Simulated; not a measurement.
Bonds to the group Y in football cage [(HSn)11(YSn)O14(OH)6]2+, five-coordinate site. Isolated molecules, 0 K electronic values unless said otherwise. Each species was relaxed from one start; no search for lower structures was made at this level. In the def2 sets, heavy atoms carry core potentials. Strings in code marks are SMILES.

The HOMO–LUMO gap from two functionals at the same geometries (PBE-D3(BJ)/def2-SVP), both: PBE-D3(BJ)/def2-SVP and PBE0-D3(BJ)/def2-SVP.

```csv
species,PBE-D3(BJ)/def2-SVP (eV)
Y = ethyl,3.69
Y = phenyl,2.68
"Y = 2,2,2-trifluoroethyl (football cage [(HSn)11(2,2,2-trifluoroethylSn)O14(OH)6]2+, five-coordinate site)",3.79
Y = cyclopentyl,3.51
"Y = but-3-enyl (football cage [(HSn)11(but-3-enylSn)O14(OH)6]2+, five-coordinate site)",2.16
"Y = methyl (football cage [(HSn)11(methylSn)O14(OH)6]2+, five-coordinate site)",3.81
```

Problem. What does PBE0-D3(BJ)/def2-SVP give for each?

Solution. 
- Y = ethyl: 5.75
- Y = phenyl: 4.44
- Y = 2,2,2-trifluoroethyl (football cage [(HSn)11(2,2,2-trifluoroethylSn)O14(OH)6]2+, five-coordinate site): 5.94
- Y = cyclopentyl: 5.52
- Y = but-3-enyl (football cage [(HSn)11(but-3-enylSn)O14(OH)6]2+, five-coordinate site): 4.00
- Y = methyl (football cage [(HSn)11(methylSn)O14(OH)6]2+, five-coordinate site): 5.98
Over these rows, drawn at random from the members with no instability flagged (it was tested for open shells, ions and some series alone), PBE minus PBE0-D3(BJ): mean -2.00 eV, from -2.17 eV to -1.76 eV.
